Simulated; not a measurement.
C2H7O, charge +3, singlet, geometry from GFN2-xTB of the parent state (a state made from the parent by changing its charge); the program with PBE/6-31G.

Input for the program:
Input:
```yaml
crystal:
  periodic: [false, false, false]
  atoms:
    - {symbol: C, position_ang: [1.10967298, 0.54922356, 0.04860559]}
    - {symbol: O, position_ang: [0.03350020, -0.26768774, -0.47828916]}
    - {symbol: C, position_ang: [-1.16420259, -0.25473849, 0.33929896]}
    - {symbol: H, position_ang: [1.40258613, 0.23749568, 1.05185818]}
    - {symbol: H, position_ang: [0.76404907, 1.58231963, 0.06944989]}
    - {symbol: H, position_ang: [1.95603381, 0.47188039, -0.63243928]}
    - {symbol: H, position_ang: [0.34834441, -1.19130007, -0.56990702]}
    - {symbol: H, position_ang: [-1.90557419, -0.89344774, -0.13876942]}
    - {symbol: H, position_ang: [-1.53957651, 0.76783903, 0.36394651]}
    - {symbol: H, position_ang: [-0.96668669, -0.60019546, 1.35474718]}
basis:
  gaussian:
    orbitals: 6-31G
hamiltonian:
  xc: pbe
total_charge: 3
```

Problem. Write the output that the program gives for this input, abridged.

Solution. 
```
Functional definition: PBE
553 factors; integrals over basis functions are off by at most 2.2e-4 eV
mean field evaluation 1: about -4143.3866 eV, gradient 1.2e2 eV
mean field evaluation 2: about -4063.4212 eV, gradient 1.9e2 eV
mean field evaluation 4: about -4172.5868 eV, gradient 3.1e1 eV
mean field evaluation 8: about -4171.1658 eV, gradient 2.7e1 eV
mean field evaluation 16: about -4174.7638 eV, gradient 4.5e-3 eV
mean field evaluation 32: about -4170.0991 eV, gradient 2.8e1 eV
mean field evaluation 64: about -4173.9074 eV, gradient 6.1e0 eV
mean field -4174.76379400 eV, -153.4197396730 hartree, gradient 1.4e-5 eV, S^2 0.000000; 6 other end points of the search recorded, 0 dependent functions left out
reference -4174.76381295 eV, -153.4197403692 hartree; 12, 12 occupied and 29, 29 virtual orbitals, 553 factors
Total energy: -4174.76381295 eV, -153.4197403692 hartree
```
